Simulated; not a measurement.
The phosphorus ion P7+, 8 electrons, occupied as [He] 2s1.5 2p4 3s0.5 (fractional occupations, a model configuration). All-electron calculation, non-relativistic Kohn-Sham, exchange-only LDA, spin-polarised, spherical densities, point nucleus; open shells are filled with parallel spins first. Program: a radial shooting solver on a logarithmic mesh with Libxc functionals.

Normalised radial functions P(r) = r R(r), r in bohr:

```
   r/bohr * 2p down (the largest magnitude, 1.45, reaches the edge; | marks zero)
  0.01039 *
  0.01454 |*
   0.0205 | *
  0.02869 |  *
  0.04047 |    *
  0.05664 |         *
  0.07989 |               *
   0.1118 |                        *
   0.1577 |                                    *
   0.2207 |                                               *
   0.3113 |                                                      *
   0.4391 |                                                   *
   0.6144 |                                     *
   0.8667 |                  *
    1.213 |     *
    1.711 |*
    2.394 *
    3.377 *
```

2p down: eigenvalue -292.43 eV, 0 radial nodes, <r> = 0.440 bohr, 90 % of the charge inside 0.724 bohr.

Timing: the calculation behind this needed 0.06 s of wall time on one thread of Arm Neoverse V2. The host was shared, so the time is rough.
